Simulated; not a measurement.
Computed with an electronic-structure code on PBE0-D4/def2-TZVP structures; ΔE is electronic, products minus reactants. CCSD(T)/CBS is the MP2 limit (def2-TZVPP, def2-QZVPP) plus CCSD(T) − MP2 in def2-TZVPP, frozen cores. DFT in def2-TZVPP. For Se outer-core shells are correlated without core-valence functions, which leaves a few kJ/mol of doubt a bond. Scalar relativity is left out up to krypton. Each species was taken in one conformer, which may not be the lowest.

Reaction (substitution at a C–C bond): `CN=C(O)C=N` + `C[SeH]` → `C[Se]C=N` + `C/N=C/O`

Task: Is it downhill or uphill in electronic energy at CCSD(T)/CBS, and by how much? (An estimate is asked.)

Result: Computed: Uphill: ΔE = +0.7 kcal/mol.

Task: What do these levels give: r2SCAN-D4, PBE0-D4, PBE0, SCS-MP2/def2-TZVPP, CCSD/def2-TZVPP, CCSD/CBS(def2)? (An estimate is asked.)

Result: Computed: r2SCAN-D4 -0.7, PBE0-D4 -0.2, PBE0 -0.5, SCS-MP2/def2-TZVPP 0.1, CCSD/def2-TZVPP 1.1, CCSD/CBS(def2) 0.9 kcal/mol.

Largest T1 diagnostic among the species: 0.013.

From PBE to PBE0 (25 % exact exchange), in def2-TZVPP and without D4, ΔE moves by +1.6 kcal/mol. In def2-TZVPP, CCSD(T) changes the Hartree–Fock value by −0.8 kcal/mol (the triples alone add −0.2 kcal/mol) and MP2 changes it by −2.1 kcal/mol.

Wall times of runs on species here (6 to 12 atoms): PBE0-D4/def2-TZVPP single point (4 runs), 1.2 to 3 s each; CCSD(T)/def2-TZVPP single point (4 runs), 17 s to 4.6 min each. They ran on 2 to 4 threads of various Arm Neoverse and Intel Xeon processors (where recorded). Some hosts were shared with other jobs. The program was a development build.
